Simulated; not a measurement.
Results of a calculation; reference values are marked as such.
All-electron atom: the thorium ion Th4+ in [Xe] 4f14 5d10 6s1.75 6p6 7p0.25 (fractional occupations, a model configuration). Code: a radial shooting solver on a logarithmic mesh with Libxc functionals. Model: Dirac Kohn-Sham, XLYP, spin-unpolarised, spherical densities, finite nucleus; open shells fill j = l - 1/2 first; Fermi nuclear charge, rms radius 5.7848 fm.

Radial electron density D(r) = 4 pi r^2 rho(r):

r (bohr)  D(r) (e/bohr)
0.001235          26.95
0.001438          32.72
0.001688          39.85
0.001981          48.15
0.002324          57.64
0.002706          67.69
0.003175          79.20
0.003726          91.33
0.004373          103.5
0.005091          114.6
0.005974          124.8
0.007011          132.6
0.008227          137.1
0.009578          137.9
0.01124           135.3
0.01319           130.1
0.01548           124.5
0.01802           121.4
0.02115           123.2
0.02481           131.7
0.02912           145.8
0.0339            160.6
0.03978           171.5
0.04669           172.1
0.05479           161.9
0.06378           148.0
0.07485           139.5
0.08783           144.4
0.1031            158.8
0.12              167.3
0.1408            157.4
0.1652            130.5
0.1939            106.3
0.2258            101.9
0.2649            113.0
0.3109            118.7
0.3648            103.6
0.4247            76.47
0.4984            51.98
0.5849            40.37
0.6864            36.20
0.7991            31.33
0.9377            23.46
1.1               16.08
1.291             11.47
1.503             8.945
1.764             6.647
2.07              4.214
2.429             2.153
2.828            0.9408
3.319            0.3553
3.895            0.1422
4.571           0.05972
5.321           0.02243
6.244          0.005555
7.328         0.0008532

D(r) has 4 maxima, at r = 0.00920, 0.0434, 0.121, 0.301 bohr, and minima at 0.0186, 0.0767, 0.215 bohr, inside which lie 2.06, 10.92, 30.06 electrons.

The calculation behind this took 0.21 s of wall time on one thread (processor not recorded).
